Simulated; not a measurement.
Two members of one family (Series InH2X), computed with an electronic-structure code in the gas phase; def2 core potentials for In, no spin–orbit coupling. The two geometries come from different levels. Binding counts from free atoms in the multiplicity of their measured ground term, without zero-point energy. A dash marks a value that wasn't run or was left out as unsound. The structures are stationary points that may keep the symmetry of their start. Remarks come from the PBE and PBE0 runs and from stability tests at other levels; not every state was tested. HOMO above LUMO (over both spins in singlets and doublets, within one spin in higher multiplets; at PBE or PBE0), or a gap under 0.15 eV within one spin, warns that the state may not be the lowest or that an electron is smeared out.

First: InH2(CH2SiH3) (singlet, charge 0, B3LYP-D4/def2-SVP geometry).

```xyz
10

In   -1.592    0.167    1.098
H    -1.361    0.527    2.785
H    -3.018   -0.650    0.527
C    -0.045    0.752   -0.342
Si    1.254   -0.571   -0.645
H    -0.546    0.995   -1.294
H     0.444    1.664    0.038
H     1.951   -0.922    0.631
H     0.617   -1.819   -1.169
H     2.296   -0.143   -1.630
```

| level | HOMO (eV) | LUMO (eV) | gap (eV) | vertical IE (eV) | vertical triplet (eV) | binding per atom (eV) |
| --- | --- | --- | --- | --- | --- | --- |
| r2SCAN-D4/def2-TZVP | -6.68 | -2.20 | 4.48 | 9.26 | 4.00 | 2.97 |
| PBE0-D4/def2-SVP | -7.55 | -1.72 | 5.83 | – | – | 2.94 |
| PBE0-D4/def2-TZVP | -7.56 | -1.76 | 5.80 | 9.41 | 4.21 | 2.95 |
| LC-ωPBE/def2-TZVP | -10.15 | 0.15 | 10.30 | – | – | 2.96 |
| ωB97M-V/def2-TZVP | -9.68 | -0.31 | 9.37 | – | – | 2.98 |

Remarks: gap within one spin near zero at PBE or PBE0 (triplet), HOMO above LUMO (triplet).

Second: InH2(OEt) (singlet, charge 0, r2SCAN-D4/def2-SVP geometry).

```xyz
11

In    0.637   -1.881   -0.920
H     1.721   -3.182   -0.670
H    -0.521   -1.501   -2.129
O     0.903   -0.615    0.616
C     0.297    0.602    0.944
C    -0.783    1.074   -0.016
H    -0.139    0.522    1.962
H     1.082    1.386    1.015
H    -1.213    2.035    0.312
H    -0.378    1.217   -1.033
H    -1.606    0.342   -0.080
```

Task: What does the change do? Estimate second minus first.

Result: 
```json
{"level": "r2SCAN-D4/def2-TZVP", "Δ HOMO (eV)": "0.64", "Δ LUMO (eV)": "0.29", "Δ gap (eV)": "-0.35", "Δ vertical IE (eV)": "-0.17", "Δ vertical triplet (eV)": "0.18", "Δ binding per atom (eV)": "0.50"}
{"level": "PBE0-D4/def2-SVP", "Δ HOMO (eV)": "0.51", "Δ LUMO (eV)": "0.32", "Δ gap (eV)": "-0.20", "Δ vertical IE (eV)": "–", "Δ vertical triplet (eV)": "–", "Δ binding per atom (eV)": "0.53"}
{"level": "PBE0-D4/def2-TZVP", "Δ HOMO (eV)": "0.40", "Δ LUMO (eV)": "0.26", "Δ gap (eV)": "-0.13", "Δ vertical IE (eV)": "-0.26", "Δ vertical triplet (eV)": "0.16", "Δ binding per atom (eV)": "0.51"}
{"level": "LC-ωPBE/def2-TZVP", "Δ HOMO (eV)": "0.26", "Δ LUMO (eV)": "0.21", "Δ gap (eV)": "-0.06", "Δ vertical IE (eV)": "–", "Δ vertical triplet (eV)": "–", "Δ binding per atom (eV)": "0.50"}
{"level": "ωB97M-V/def2-TZVP", "Δ HOMO (eV)": "0.14", "Δ LUMO (eV)": "0.22", "Δ gap (eV)": "0.08", "Δ vertical IE (eV)": "–", "Δ vertical triplet (eV)": "–", "Δ binding per atom (eV)": "0.49"}
```

Remarks: gap within one spin near zero at PBE or PBE0 (+1 doublet), gap within one spin near zero at PBE or PBE0 (triplet).

Wall-clock times: PBE0-D4/def2-SVP single point (2 runs, 10 to 11 atoms), 1.1 s each; LC-wPBE/def2-TZVP single point (2 runs, 10 to 11 atoms), 2.1 to 2.4 s each; PBE0-D4/def2-TZVP single point (6 runs, 10 to 11 atoms), 3.2 to 13 s each; r2SCAN-D4/def2-TZVP single point (6 runs, 10 to 11 atoms), 2.9 to 17 s each; wB97M-V/def2-TZVP single point (2 runs, 10 to 11 atoms), 6.5 to 7 s each; B3LYP-D4/def2-SVP relaxation (10 atoms), 9 s; r2SCAN-D4/def2-SVP relaxation (11 atoms), 13 s. They ran on 4 threads of Arm Neoverse V1 or Arm Neoverse V2. Launch command: `dft run in.yaml --threads 4 --pin off --events-out ev --progress --plain --max-ram 3916MiB`. This isn't a like-for-like benchmark. The hosts were shared with other jobs. The program was a development build.
